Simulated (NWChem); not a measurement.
|  | SMILES | formula | geometry optimised at |
|---|---|---|---|
| A | [NH2][Al]([Cl])[Cl] | AlNH2Cl2 | PBE0/def2-SVP |
| B | C[Si@H]1NC[SiH2][SiH2]1 | C2H11NSi3 | PBE-D3(BJ)/def2-SVP |
| C | [O]=[Ta]([OH])([OH])[OH] | TaH3O4 | PBE0/def2-SVP |
| D | [F][Sn][OH] | SnHOF, singlet | PBE0/def2-SVP |

Question: Rank by dipole moment, lowest first, as NWChem gives it at PBE/def2-SVP; def2 core potentials past Kr. Flexible species stand in one conformer each, which need not be the lowest.

Answer: C (0.12 D), D (1.33 D), B (1.65 D), A (2.59 D)
